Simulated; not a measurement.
Input (PBE0/6-31G*):

Input:
```yaml
crystal:
  periodic: [false, false, false]
  atoms:
    - {symbol: O, position_ang: [-0.35430591, 1.36020506, 0.13305980]}
    - {symbol: S, position_ang: [-0.23161050, -0.04337790, -0.35678804]}
    - {symbol: O, position_ang: [-0.87606018, -1.00492282, 0.56807944]}
    - {symbol: O, position_ang: [1.48814623, -0.30474803, -0.07230899]}
    - {symbol: H, position_ang: [1.64352704, 0.28977270, 0.67796676]}
basis:
  gaussian:
    orbitals: 6-31G*
hamiltonian:
  xc: {name: PBE0}
total_charge: -1
```

End of the output:

```
integrals: 0.02 GiB planned
581 factors; integrals over basis functions are off by at most 8.9e-4 eV
mean field: 0.19 GiB planned
mean field evaluation 1: about -16976.7356 eV, gradient 5.1e1 eV
mean field evaluation 2: about -16968.2067 eV, gradient 8.7e1 eV
mean field evaluation 4: about -16981.4636 eV, gradient 4.2e0 eV
mean field evaluation 8: about -16981.7906 eV, gradient 3.2e-1 eV
mean field evaluation 16: about -16981.7908 eV, gradient 8.9e-5 eV
mean field -16981.79082796 eV, -624.0693022564 hartree, gradient 1.5e-5 eV, S^2 0.000000; 0 other end points of the search recorded, 0 dependent functions left out
reference -16981.79084143 eV, -624.0693027512 hartree; 21, 21 occupied and 45, 45 virtual orbitals, 581 factors
Total energy: -16981.79084143 eV, -624.0693027512 hartree
```
